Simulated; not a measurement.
Hg I, configuration [Hg] (the NIST ground configuration).

All-electron calculation, Dirac Kohn-Sham, PBE, spin-unpolarised, spherical densities, point nucleus. Program: a radial shooting solver on a logarithmic mesh with Libxc functionals.

Energy parts (eV):
part                       energy
total                  -535034.47
kinetic                 617555.21
electron-nucleus      -1350175.50
Hartree                 207755.39
exchange-correlation    -10169.59

Orbitals (lengths in bohr, moments of r in powers of bohr; <r^-3> diverges for s and p1/2):
| orbital | occ. | eigenvalue (eV) | <r^-3> | <1/r> | <r^4> | small-component weight |
|---|---|---|---|---|---|---|
| 1s1/2 | 2 | -83048.21 | - | 97.68 | 3.990e-07 | 9.27e-02 |
| 2s1/2 | 2 | -14706.26 | - | 24.05 | 0.00005783 | 2.13e-02 |
| 2p1/2 | 2 | -14107.11 | - | 23.99 | 0.00003430 | 2.14e-02 |
| 2p3/2 | 4 | -12159.03 | 21440 | 19.41 | 0.00005386 | 1.89e-02 |
| 3s1/2 | 2 | -3489.403 | - | 8.822 | 0.002098 | 7.12e-03 |
| 3p1/2 | 2 | -3220.169 | - | 8.730 | 0.001827 | 7.06e-03 |
| 3p3/2 | 4 | -2788.653 | 5010 | 7.537 | 0.002547 | 6.36e-03 |
| 3d3/2 | 4 | -2344.113 | 876.3 | 7.435 | 0.001683 | 6.24e-03 |
| 3d5/2 | 6 | -2251.678 | 723.1 | 7.166 | 0.001859 | 6.05e-03 |
| 4s1/2 | 2 | -767.1878 | - | 3.736 | 0.04677 | 2.43e-03 |
| 4p1/2 | 2 | -651.8483 | - | 3.625 | 0.04977 | 2.33e-03 |
| 4p3/2 | 4 | -547.6586 | 1214 | 3.212 | 0.06864 | 2.06e-03 |
| 4d3/2 | 4 | -359.4834 | 191.1 | 3.011 | 0.08119 | 1.86e-03 |
| 4d5/2 | 6 | -340.0639 | 154.1 | 2.916 | 0.08946 | 1.79e-03 |
| 4f5/2 | 6 | -97.9458 | 32.69 | 2.553 | 0.1554 | 1.42e-03 |
| 4f7/2 | 8 | -93.7534 | 31.03 | 2.516 | 0.1646 | 1.39e-03 |
| 5s1/2 | 2 | -117.8840 | - | 1.524 | 1.211 | 6.23e-04 |
| 5p1/2 | 2 | -79.8751 | - | 1.397 | 1.715 | 5.36e-04 |
| 5p3/2 | 4 | -61.6080 | 208.5 | 1.244 | 2.546 | 4.51e-04 |
| 5d3/2 | 4 | -10.9950 | 18.79 | 0.9108 | 12.54 | 2.51e-04 |
| 5d5/2 | 6 | -9.1603 | 14.41 | 0.8689 | 15.80 | 2.31e-04 |
| 6s1/2 | 2 | -6.8292 | - | 0.4749 | 118.6 | 6.83e-05 |
| 6p1/2 | 0 | -1.5535 | - | 0.3218 | 755.4 | 2.85e-05 |

The highest occupied level is 6s1/2 at -6.829 eV. The density falls to 0.001 e/bohr^3 at r = 4.31 bohr. For comparison, the ionisation energy in NIST's Atomic Spectra Database is 10.438 eV (measured). In exact Kohn-Sham theory the highest level is minus the ionisation energy, but local and semilocal functionals leave it too shallow, through self-interaction and a potential that decays too fast; potentials with the right tail come closer. Summed over all electrons, <r^2> = 61.44 bohr^2, which gives a Langevin (diamagnetic) susceptibility term of -48.7 x 10^-6 cm^3/mol.

Time and hardware: the run behind this took 0.18 s of wall time on one thread (processor not recorded).
